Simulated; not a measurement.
Reaction (formal exchange of groups at a Ge–C bond): `CC#[C][GeH3]` + `CB(Cl)CF` → `C[B](Cl)[GeH3]` + `CC#CCF`

Gas-phase electronic energies from the program, PBE0-D4/def2-TZVP geometries. CBS: MP2 limit from def2 TZ/QZ plus the TZ coupled-cluster correction, frozen cores. Functionals use def2-TZVPP. B3LYP here is the variant with VWN-RPA as its local correlation; programs differ in this. For Ge outer-core shells are correlated without core-valence functions, which leaves a few kJ/mol of doubt a bond. Scalar relativity is left out up to krypton. One conformer a species, not always the lowest.

Task: Is it downhill or uphill in electronic energy at CCSD(T)/CBS, and by how much? (Estimate.)

Result: Computed: Uphill: ΔE = +0.59 eV.

Task: What do these levels give: PBE-D4, PBE0-D4, B3LYP-D4, ωB97X-V, B2PLYP, B3LYP, SCS-MP2/def2-TZVPP, HF/def2-QZVPP, MP2/def2-QZVPP, HF/CBS(def2), MP2/CBS(def2), CCSD/CBS(def2)? (Estimate.)

Result: The calculation gave: PBE-D4 0.45, PBE0-D4 0.51, B3LYP-D4 0.55, ωB97X-V 0.59, B2PLYP 0.60, B3LYP 0.55, SCS-MP2/def2-TZVPP 0.66, HF/def2-QZVPP 0.71, MP2/def2-QZVPP 0.63, HF/CBS(def2) 0.71, MP2/CBS(def2) 0.62, CCSD/CBS(def2) 0.59 eV.

Largest T1 diagnostic among the species: 0.012.

In def2-TZVPP, CCSD(T) changes the Hartree–Fock value by −0.09 eV (the triples alone add −0.01 eV) and MP2 changes it by −0.06 eV. From PBE to PBE0 (25 % exact exchange), in def2-TZVPP and without D4, ΔE moves by +0.06 eV.

Wall-clock times of runs on species here (10 atoms): PBE-D4/def2-TZVPP single point (4 runs), 1.6 to 2.5 s each; B3LYP-D4/def2-TZVPP single point (4 runs), 2.5 to 4.7 s each; PBE0-D4/def2-TZVP relaxation (4 runs), 9.5 s to 1.7 min each; PBE0-D4/def2-TZVP vibrational analysis (3 runs), 1.8 to 4.5 min each. They ran on 2 to 4 threads of various Arm Neoverse and Intel Xeon processors (where recorded). Some hosts were shared, and the program was a development build.
